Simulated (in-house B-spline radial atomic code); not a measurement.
A calculation on Md15+: its settings, and results tabulated from the run. Method: Dirac-Kohn-Sham CAM-B3LYP, spherical fractional occupations, Fermi nucleus of rms radius 5.89206 fm. Calculated with a B-spline radial code for spherical atoms.

Command:
```bash
python run_scf.py task.json out
```
Settings (nuclear radius in fm, mass in u):
```
Z                101
configuration    [Xe] 4f14 5d10 5f6 6s2
hamiltonian      dirac
method           camb3lyp
spin_polarised   False
nucleus          fermi
rms_radius       5.89206
atomic_mass      258.09843
speed_of_light   137.035999084
```

Output (hartree, bohr):
```
 radial grid: 64 intervals, B-splines of order 8, outer radius 12.2293 bohr

 iter        energy (Eh)    residual
    1      -35696.298071    2.33e+00
    2      -35731.431673    9.01e-01
    3      -35741.641096    2.38e-01
    4      -35742.246256    6.80e-02
    5      -35742.293857    2.70e-02
    6      -35742.301232    8.11e-03
    7      -35742.302049    1.47e-04
    8      -35742.302049    3.33e-06
    9      -35742.302049    1.81e-07

 total energy                    -35742.30205
 kinetic                           46347.0504
 electron-nucleus                 -93732.6914
 Hartree                           12202.4046
 exact exchange                     -109.8658
 exchange-correlation               -449.1999

 first-order corrections (not in the total)
   Gaunt                            59.4400
   retardation                      -6.1847
   frequency dependence             -1.5668
   self-energy                      51.6466
   Uehling                         -15.0566
   Wichmann-Kroll                    0.8818
   recoil                            0.0409

 orbital      occ     eigenvalue          <r>       <r^2>       <1/r>       r_max    small
 1s1/2      2.000     -5374.4610    0.0118134 0.000198966     146.377    0.006778  1.59e-01
 2s1/2      2.000     -1051.6095    0.0486524  0.00288134     37.8909     0.04183  3.82e-02
 2p1/2      2.000     -1019.0239    0.0387778  0.00193496     37.9732     0.02892  3.85e-02
 2p3/2      4.000      -792.6266    0.0503098  0.00308893      25.414     0.03909  3.11e-02
 3s1/2      2.000      -281.8668     0.127329    0.018733     13.6125      0.1188  1.33e-02
 3p1/2      2.000      -266.6229     0.118831    0.016629     13.5457      0.1092  1.33e-02
 3p3/2      4.000      -213.1026     0.139413   0.0226336     10.2095      0.1291  1.11e-02
 3d3/2      4.000      -189.2004     0.119563   0.0167842     10.1094     0.09855  1.10e-02
 3d5/2      6.000      -179.0119     0.125456   0.0183517     9.50895      0.1037  1.05e-02
 4s1/2      2.000       -83.7896     0.274355   0.0851596     5.84097      0.2632  5.01e-03
 4p1/2      2.000       -76.6432     0.271051   0.0838194     5.73814      0.2582  4.91e-03
 4p3/2      4.000       -61.9896     0.309816     0.10906     4.60213      0.2956  4.08e-03
 4d3/2      4.000       -50.7274     0.303112    0.105819     4.43022      0.2821  3.86e-03
 4d5/2      6.000       -48.1358      0.31415    0.113427      4.2183      0.2924  3.67e-03
 5s1/2      2.000       -27.5713     0.553149    0.341984     2.67272       0.533  1.77e-03
 5p1/2      2.000       -24.5519     0.567744    0.361739     2.56633      0.5428  1.67e-03
 5p3/2      4.000       -20.6193     0.643178    0.463364     2.14315      0.6147  1.38e-03
 4f5/2      6.000       -33.3020     0.296125    0.101749     3.98272      0.2434  3.33e-03
 4f7/2      8.000       -32.5780     0.301359    0.105219     3.90342      0.2478  3.25e-03
 5d3/2      4.000       -16.1127     0.688847     0.53569     1.95232      0.6451  1.18e-03
 5d5/2      6.000       -15.5020     0.711804    0.571495     1.87256      0.6665  1.12e-03
 5f5/2      2.571       -10.0819     0.831705    0.791166      1.5445      0.7424  7.97e-04
 5f7/2      3.429        -9.9612     0.843696    0.813547     1.51861      0.7538  7.77e-04
 6s1/2      2.000       -11.6268      1.07129     1.27146     1.29641       1.043  6.12e-04
```

Time taken, with all properties: 6.3 s on 1 thread of Arm Neoverse V2, on a shared host.

For the Dirac Hamiltonian the kinetic term is c α·p + (β - 1)c².

Caution: exact exchange at fractional occupations of open shells leaves self-interaction of up to several eV.
